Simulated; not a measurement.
Reactions of `C=CC1(C)CO1`.

Isolated molecules relaxed with PBE0-D4/def2-TZVP; ΔE leaves out vibrations. CBS: MP2 limit from def2 TZ/QZ plus the TZ coupled-cluster correction, frozen cores. This one scheme is used for every species. DFT in def2-TZVPP. One conformer a species, not always the lowest.

```
                                               reaction  ωB97X-V (kcal/mol)  CCSD(T)/CBS(def2) (kcal/mol)
                          `C=CC1(C)CO1` → `C=C1OC1(C)C`                -1.6                          -0.2
              `C=CC1(C)CO1` + H–F → `CC1(F)CO1` + `C=C`                 3.0                           7.4
                          `C=CC1(C)CO1` → `CC(=O)C1CC1`               -25.9                         -23.0
`C=CC1(C)CO1` + `BN[SiH3]` → `BN([SiH3])C=C` + `CC1CO1`                 5.2                           5.8
                  `C=CC1(C)CO1` + H₂ → `CC1CO1` + `C=C`                -9.6                          -9.0
                            `C=CC1(C)CO1` → `CC1C=COC1`               -21.5                         -21.3
                           `C=CC1(C)CO1` → `C=C(C=O)CC`               -22.9                         -24.6
                         `C=CC1(C)CO1` → `C=C(C)C(C)=O`               -28.6                         -30.0
    `C=CC1(C)CO1` + `OB(O)Cl` → `C=COB(O)Cl` + `CC1CO1`                 9.9                          11.9
                           `C=CC1(C)CO1` → `C=C=C(C)OC`                14.8                          13.5
```

Largest T1 diagnostic: 0.013, for `BN([SiH3])C=C`.

Wall-clock times of runs on species here (2 to 14 atoms): PBE0-D4/def2-TZVPP single point (16 runs), 0.05 to 10 s each on 2 to 4 threads, plus one NVIDIA H100 GPU for one of the runs; CCSD(T)/def2-TZVPP single point (16 runs), 0.1 s to 21 min each on 2 to 4 threads, plus one NVIDIA H100 GPU for one of the runs. They ran on various AMD EPYC, Arm Neoverse and Intel Xeon processors (where recorded). Some hosts and some GPUs were shared with other jobs. The program was a development build.
